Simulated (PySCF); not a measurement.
## Ionisation energy along the 14-electron series

Calculated with PySCF 2.14 and a two-component X2C-1e Hamiltonian (Gaussian nucleus, no Breit or QED terms), each ion in its own even-tempered basis scaled to its charge; GMP2 freezes 1s2 and drops the highest virtual spinors. Values in eV. NIST values: (m) measured, (s) semi-empirical, (t) theoretical.

| ion | configuration | GHF (spin-free) | GMP2 (spin-free) | GHF (screened spin-orbit) | GMP2 (screened spin-orbit) | NIST |
| --- | --- | --- | --- | --- | --- | --- |
| Rf⁹⁰⁺ | [Ne] 3s2 3p2 | 14299.5 | 14300.6 | 15775.8 | 15777.6 | 15800 ± 300 (t) |
| Sg⁹²⁺ | [Ne] 3s2 3p2 | 14965.5 | 14966.7 | 16613.3 | 16615.1 | 16600 ± 400 (t) |

Task: Fill in the row of Db⁹¹⁺.

Result: configuration: [Ne] 3s2 3p2; GHF (spin-free): 14630.2; GMP2 (spin-free): 14631.3; GHF (screened spin-orbit): 16189.9; GMP2 (screened spin-orbit): 16191.8; NIST: 16200 ± 300 (t).
